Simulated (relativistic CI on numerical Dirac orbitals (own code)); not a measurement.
Ra²⁷⁺: q coefficients and field-shift factors

Calculated at this level of theory: Dirac-Coulomb-Breit CI, separate exchange-only KLI orbitals for each configuration, derivatives by finite differences, unscaled Slater integrals, QED left out (own radial code, finite nucleus).

Configuration list (outside the closed core [Kr] 4d10): 4f¹⁴5s, 4f¹⁴5p, 4f¹³5s², 4f¹⁴5d, 4f¹²5s5p², 4f¹³5s5p, 4f¹⁴5f, 4f¹²5s²5p. Levels of other configurations are missing.

With x = (α/α₀)² − 1 an excitation energy changes as ω = ω₀ + qx; K = 2q/ω₀ is the relative enhancement. Terms are leading LS components, so labels can repeat. The field-shift factor is F = δν/δ⟨r²⟩ for the transition from the lowest level.

Lowest level 4f¹⁴5s ²S1/2.

| Level | ω₀ (cm⁻¹) | q (cm⁻¹) | F (GHz/fm²) |
| --- | --- | --- | --- |
| 4f¹⁴5p ²P°1/2 | 489216 | 105100 | -2000 |
| 4f¹³5s² ²F°7/2 | 826168 | -978400 | 2320 |
| 4f¹³5s² ²F°5/2 | 893508 | -916500 | 2330 |
| 4f¹⁴5p ²P°3/2 | 919812 | 687000 | -2200 |
| 4f¹³5s5p ⁴D7/2 | 1247553 | -880300 | 313 |
| 4f¹³5s5p ²G7/2 | 1283569 | -862900 | 300 |
| 4f¹³5s5p ⁴G9/2 | 1285516 | -868800 | 305 |
| 4f¹³5s5p ²D5/2 | 1289239 | -866900 | 301 |
| 4f¹³5s5p ⁴G5/2 | 1317227 | -819100 | 317 |
| 4f¹³5s5p ²G7/2 | 1354987 | -806500 | 306 |
| 4f¹³5s5p ²D5/2 | 1354991 | -800100 | 306 |
| 4f¹³5s5p ⁴F3/2 | 1360075 | -804100 | 309 |
| 4f¹³5s5p ⁴G11/2 | 1679099 | -283400 | 87.8 |
| 4f¹⁴5d ²D3/2 | 1679620 | 660500 | -2150 |
| 4f¹³5s5p ²D3/2 | 1689978 | -221400 | 49.2 |
| 4f¹³5s5p ⁴D5/2 | 1693674 | -280200 | 82.9 |
| 4f¹³5s5p ²F7/2 | 1699748 | -282200 | 85.5 |
| 4f¹³5s5p ⁴F9/2 | 1700441 | -281900 | 85.8 |
| 4f¹³5s5p ⁴D1/2 | 1737045 | -221100 | 93.8 |
| 4f¹³5s5p ⁴D3/2 | 1751373 | -222400 | 92.1 |
| 4f¹⁴5d ²D5/2 | 1755294 | 517800 | -1690 |
| 4f¹³5s5p ²G9/2 | 1755781 | -223800 | 92 |
| 4f¹³5s5p ⁴F5/2 | 1764768 | -142600 | -20.4 |

At this charge energies of transitions that change n are usually good to better than 1 %, and those within a shell (Δn = 0) to a few per cent.

Question: Which transition from the lowest level has the largest |K|?

Answer: 4f¹³5s² ²F°7/2 at 826168 cm⁻¹, K = -2.37.
